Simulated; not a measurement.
```yaml
crystal:
  periodic: [false, false, false]
  atoms:
    - {symbol: Ga, position_ang: [0.517359, 1.291288, 0.663192]}
    - {symbol: C, position_ang: [-0.747458, 2.038045, 1.955299]}
    - {symbol: C, position_ang: [2.291158, 1.824495, 0.033872]}
    - {symbol: N, position_ang: [-0.569090, 0.742776, -1.001491]}
    - {symbol: C, position_ang: [-1.071837, 1.401408, -1.892932]}
    - {symbol: S, position_ang: [-1.721809, 2.252877, -3.045647]}
    - {symbol: Ga, position_ang: [-0.518159, -1.291148, -0.662863]}
    - {symbol: C, position_ang: [0.739820, -2.055324, -1.951366]}
    - {symbol: C, position_ang: [-2.296082, -1.806345, -0.030025]}
    - {symbol: N, position_ang: [0.577852, -0.743387, 0.995732]}
    - {symbol: C, position_ang: [1.090146, -1.402579, 1.881291]}
    - {symbol: S, position_ang: [1.752345, -2.254810, 3.026456]}
    - {symbol: H, position_ang: [-0.306376, 2.054494, 2.965500]}
    - {symbol: H, position_ang: [-1.019792, 3.071642, 1.686278]}
    - {symbol: H, position_ang: [-1.667294, 1.434098, 1.989002]}
    - {symbol: H, position_ang: [3.003993, 1.880189, 0.871995]}
    - {symbol: H, position_ang: [2.674602, 1.099770, -0.700029]}
    - {symbol: H, position_ang: [2.252247, 2.815705, -0.445600]}
    - {symbol: H, position_ang: [1.645670, -1.434714, -2.021502]}
    - {symbol: H, position_ang: [1.038415, -3.071652, -1.648940]}
    - {symbol: H, position_ang: [0.284290, -2.118738, -2.952322]}
    - {symbol: H, position_ang: [-2.656999, -1.095913, 0.728812]}
    - {symbol: H, position_ang: [-3.017080, -1.819760, -0.862943]}
    - {symbol: H, position_ang: [-2.275910, -2.812426, 0.418223]}
basis:
  gaussian: {orbitals: def2-TZVP}
magnetization: {spin_polarized: true, initial_magnetization: 2}
hamiltonian: {xc: pbe0, dispersion: d4}
scf: {omitted_lower_state_checks: [starts]}
output: {orbitals: {seedname: orbitals}}
```

```sh
$ dft run in.yaml --threads 4 --pin off --events-out ev --progress --plain --max-ram 6963MiB
```

(1) Does this run fit into the memory that it is given?

Answers

(1) No. It has 490 basis functions, and the program plans for 9 GiB where 7 GiB are given.

Cost: the PBE0-D4/def2-TZVP single point behind this (24 atoms in its input) lasted 14 s of wall time on 4 threads of Arm Neoverse V2. The host was shared with other jobs. The program was a development build.
